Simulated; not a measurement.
Reactions of `ClBCCl`.

Gas-phase electronic energies from the program, PBE0-D4/def2-TZVP geometries. CBS: MP2 limit from def2 TZ/QZ plus the TZ coupled-cluster correction, frozen cores. This one scheme is used for every species. DFT in def2-TZVPP. Triplets are unrestricted, without spin–orbit coupling. Elements past krypton have def2 core potentials. For Te outer-core shells are correlated without core-valence functions, which leaves a few kJ/mol of doubt a bond. Each species was taken in one conformer, which may not be the lowest. Close contacts that the SMILES don't draw, and that count in the energies: Cl···B 2.14 Å in `S[SiH2]BCCl`; Cl···B 2.17 Å in `C[SiH2]BCCl`.

```
                                             reaction  CCSD/CBS(def2) (kcal/mol)  r2SCAN-D4 (kcal/mol)
                    `ClBCCl` + CH₃OH → `COBCCl` + HCl                      -13.8                 -12.9
                   `ClBCCl` + `C=N` → `C=NBCCl` + HCl                       -5.0                  -7.2
                                `ClBCCl` → `CB(Cl)Cl`                      -39.5                 -41.0
`ClBCCl` + `OC(F)[SiH2]S` → `S[SiH2]BCCl` + `OC(F)Cl`                       30.2                  27.9
                         `ClBCCl` + H₂ → `BCCl` + HCl                       17.5                  21.0
          `ClBCCl` + `FCC1CO1` → `ClBC1CO1` + `FCCCl`                       -0.8                  -0.9
           `ClBCCl` + `C[SiH3]` → `C[SiH2]BCCl` + HCl                       26.2                  25.6
    `ClBCCl` + `OCC(F)(F)F` → `FC(F)(F)COBCl` + `CCl`                      -31.7                 -31.6
   `ClBCCl` + `[SiH3][TeH]` → `[SiH3][Te]CCl` + `BCl`                       12.0                  14.4
               `ClBCCl` → `ClBCl` + `[CH2]` (triplet)                       74.8                  71.7
```

(1) Give the CCSD(T)/CBS values in the same order. (Estimate.)

Largest T1 diagnostic: 0.014, for `C=NBCCl`.

Answers

(1) The program gave: -13.5, -5.1, -39.5, 29.2, 19.2, -0.9, 25.3, -31.4, 11.6, 77.5 kcal/mol.

Wall times of runs on species here (2 to 13 atoms): PBE0-D4/def2-TZVPP single point (25 runs), 0.05 to 9.5 s each on 2 to 4 threads, plus one NVIDIA H100 GPU for one of the runs; PBE0-D4/def2-TZVP vibrational analysis (18 runs), 0.15 s to 4.1 min each on 2 to 4 threads. They ran on various AMD EPYC, Arm Neoverse and Intel Xeon processors (where recorded). Some hosts and some GPUs were shared, and the program was a development build.
